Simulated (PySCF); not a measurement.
Labels have come off several samples. The candidates:

A. SMILES C[BH2-][NH2+]C
B. SMILES C(=C(C)Br)=O
C. SMILES C(C)[BH2-][NH3+]

Spectrum 1. ¹H NMR (500 MHz, computed): δ 2.03 (s, 3H). ¹³C{¹H} NMR (computed): δ 209.0 (C), 44.2 (C), 16.8 (CH3).

Spectrum 2. ¹H NMR (500 MHz, computed): δ 2.47 (br s, 3H), 2.29 (br, 2H), 0.85 (t, J = 8.7 Hz, 3H), 0.47 (q, J = 8.7 Hz, 2H). ¹³C{¹H} NMR (computed): δ 14.3 (CH3), 13.5 (CH2).

Spectrum 3. ¹H NMR (500 MHz, computed): δ 2.58 (s, 3H), 2.22 (br, 2H), 2.14 (br s, 2H), -0.11 (s, 3H). ¹³C{¹H} NMR (computed): δ 33.8 (CH3), 3.8 (CH3).

Computational details: J: B3LYP/pcJ-1 (spin–dipole term left out of most H,H and C,H couplings), GIAO PBE0/pcSseg-1 shieldings, geometry from PBE0-D3(BJ)/def2-SVP, in PySCF (equivalent nuclei averaged, isolated molecule, one conformer, non-relativistic).

References, each an isolated molecule treated in the same way: ¹H (σref 31.27) and ¹³C (σref 184.41) vs TMS. Multiplet labels drop J under 1 Hz and among equivalent protons, and merge close values. Unscaled 3J(H,H) run several per cent high. Couplings to H on boron are left out. Carbons bonded to boron are broad in practice. Shifts are as computed. Against solution values, carbons near 30 ppm lie about +2 ppm off and those near 130 ppm about +5 ppm; carbons on Br a further +13 ppm. Of 1211 compounds with measured shifts, 218 miss one by over three times the rms of a fit or turn the order of signals round; such compounds aren't used in these exercises. Across acyclic CH2–CH2 and CH–CH2 bonds, 3J(H,H) assumes equally populated rotamers. Spin–orbit coupling, which shields carbons bonded to Br, is absent. OH and NH positions are gas-phase values without hydrogen bonding to other molecules.

Which spectrum belongs to which compound?

Results:

1–B, 2–C, 3–A.

- Spectrum 1 (B): 3 ¹³C signals; δC 16.8 is an allylic methyl carbon; δH 2.03 is the hydrogen on an allylic methyl carbon.
- Spectrum 2 (C): 2 ¹³C signals; δC 14.3 is a methyl carbon; δH 2.47 is the hydrogen on a donor nitrogen of a Lewis adduct.
- Spectrum 3 (A): 2 ¹³C signals; δC 33.8 is a methyl carbon bonded to N; δH 2.58 is the hydrogen on a methyl carbon bonded to N.

Time and hardware: 6 timed runs behind this (inputs of 8 to 14 atoms) took 8 to 34 s of wall time each (median 15 s), on one thread (processor not recorded). Of these: PBE0/pcSseg-1 NMR shielding (3 runs, 8 to 14 atoms), 8 to 9.2 s each; B3LYP/pcJ-1 indirect spin-spin coupling (2 runs, 14 atoms), 21 to 24 s each. Each time covers all that its run computed.
